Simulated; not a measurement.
The numbers below are computed, except where a source is named.
Species: Fr2+. Configuration: [Hg] 6p3 5f2 (not the ground configuration). Level of theory: Dirac Kohn-Sham, PBE, spin-unpolarised, spherical densities, point nucleus; open shells are shared between the two j in proportion to 2j + 1 (a radial shooting solver on a logarithmic mesh with Libxc functionals).

Spin-orbit splittings of the eigenvalues, e(l+1/2) - e(l-1/2), with zeta = 2 splitting/(2l+1) and mean radii in bohr:

| shell | occ. | splitting (eV) | zeta (eV) | <r> j=l-1/2 | <r> j=l+1/2 |
|---|---|---|---|---|---|
| 2p | 6 | 2910 | 1940 | 0.05010 | 0.05967 |
| 3p | 6 | 660.4 | 440.3 | 0.1506 | 0.1679 |
| 3d | 10 | 137.6 | 55.02 | 0.1453 | 0.1505 |
| 4p | 6 | 167.1 | 111.4 | 0.3495 | 0.3849 |
| 4d | 10 | 31.07 | 12.43 | 0.3850 | 0.3959 |
| 4f | 14 | 7.621 | 2.177 | 0.3943 | 0.4000 |
| 5p | 6 | 35.80 | 23.86 | 0.7892 | 0.8717 |
| 5d | 10 | 4.974 | 1.990 | 1.015 | 1.047 |
| 5f | 2 | 0.1919 | 0.05483 | 2.601 | 2.683 |
| 6p | 3 | 5.177 | 3.451 | 1.967 | 2.198 |

Cost: the calculation behind this needed 0.27 s of wall time on one thread (processor not recorded).
